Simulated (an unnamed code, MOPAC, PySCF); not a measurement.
A series of substituents X on one scaffold: SiH2Cl-X. All species are isolated molecules in the gas phase. One relaxed conformer stands for each flexible species; it need not be the lowest. Strings in code marks are SMILES.

Quantity: vertical ionisation energy (energy after one electron is removed minus that of the parent at the parent's geometry), in eV.

Level 1: frozen-core MP2/def2-TZVPP // PBE0-D4/def2-TZVP (unnamed code)
Level 2: minus the HOMO energy of PBE-D3(BJ)/def2-TZVP // PBE0-D4/def2-TZVP (PySCF)
Level 3: minus the HOMO energy of PM3 // PBE0-D4/def2-TZVP (MOPAC)
Level 4: minus the HOMO energy of SVWN5/6-31G* // PBE0-D4/def2-TZVP (PySCF)

```json
[
 {"species": "`O=C[SiH2]Cl` (O–C–Si–Cl torsion 180°)", "level 1": "10.36", "level 2": "5.97", "level 3": "9.56", "level 4": "5.87"},
 {"species": "`C#C[SiH2]Cl`", "level 1": "11.46", "level 2": "7.31", "level 3": "10.02", "level 4": "7.20"},
 {"species": "`[SiH3]Cl`", "level 1": "11.98", "level 2": "7.65", "level 3": "10.23", "level 4": "7.60"},
 {"species": "`Cl[SiH2][SeH]` (Cl–Si–Se–H torsion 72°)", "level 1": "9.76", "level 2": "6.31", "level 3": "9.54", "level 4": "6.35"},
 {"species": "`F[SiH2]Cl`", "level 1": "12.32", "level 2": "7.87", "level 3": "10.24", "level 4": "7.80"},
 {"species": "`S[SiH2]Cl` (H–S–Si–Cl torsion 70°)", "level 1": "10.34", "level 2": "6.68", "level 3": "9.64", "level 4": "6.74"},
 {"species": "`N#C[SiH2]Cl`", "level 1": "12.60", "level 2": "8.28", "level 3": "10.54", "level 4": "8.23"},
 {"species": "`[AlH2][SiH2]Cl`", "level 1": "9.76", "level 2": "6.45", "level 3": "9.24", "level 4": "6.47"}
]
```
